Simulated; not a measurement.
All-electron atom: Es26+ in [Xe] 4f14 5d5 (the NIST ground configuration).

Calculated with a radial shooting solver on a logarithmic mesh with Libxc functionals: scalar-relativistic Kohn-Sham, SCAN, spin-polarised, spherical densities, finite nucleus; open shells are filled with parallel spins first (spin-orbit coupling, left out, can overturn this in heavy ions); meta-GGA in the generalised Kohn-Sham scheme; Fermi nuclear charge, rms radius 5.85 fm (estimated from 0.836 A^(1/3) + 0.57 fm).

Energy parts (Ry):
| part | energy |
|---|---|
| total | -67077.0830 |
| kinetic | 81630.6863 |
| electron-nucleus | -168559.2505 |
| Hartree | 20879.6086 |
| exchange-correlation | -1028.1274 |

Orbitals (lengths in bohr, moments of r in powers of bohr; r(90%) holds 90 % of the orbital's charge):
orbital  occ.  eigenvalue (Ry)  r(90%)
1s up       1        -10276.53  0.0228
1s down     1        -10276.53  0.0228
2s up       1        -2021.496  0.0802
2s down     1        -2021.406  0.0802
2p up       3        -1641.893  0.0799
2p down     3        -1641.798  0.0799
3s up       1        -560.5087   0.194
3s down     1        -560.4640   0.194
3p up       3        -456.5152   0.207
3p down     3        -456.4581   0.207
3d up       5        -376.1498   0.195
3d down     5        -376.0550   0.195
4s up       1        -185.0654   0.404
4s down     1        -184.9107   0.404
4p up       3        -150.9075   0.443
4p down     3        -150.7716   0.442
4d up       5        -120.0306   0.467
4d down     5        -119.8629   0.466
4f up       7        -88.87333   0.467
4f down     7        -88.69473   0.466
5s up       1        -77.64686   0.781
5s down     1        -76.88926   0.779
5p up       3        -65.92458   0.862
5p down     3        -65.10144   0.860
5d up       5        -54.18210   0.947

The highest occupied level is 5d up at -737.19 eV. For comparison, the ionisation energy in NIST's Atomic Spectra Database is 738 eV (theoretical). In exact Kohn-Sham theory the highest level is minus the ionisation energy, but local and semilocal functionals leave it too shallow, through self-interaction and a potential that decays too fast; potentials with the right tail come closer. The electron density at the nucleus is 1.255e+07 e/bohr^3 (large components only). Spin moment in Bohr magnetons: 5. The spin density at the nucleus is -124.9 e/bohr^3 (1s -11.2, 2s -17.0, 3s 2.5, 4s 99.5, 5s -198.7).

Empty levels of this run are not shown, since the potential may be unsettled where no density lies.

Timing: the run behind this took 0.34 s of wall time on one thread (processor not recorded).
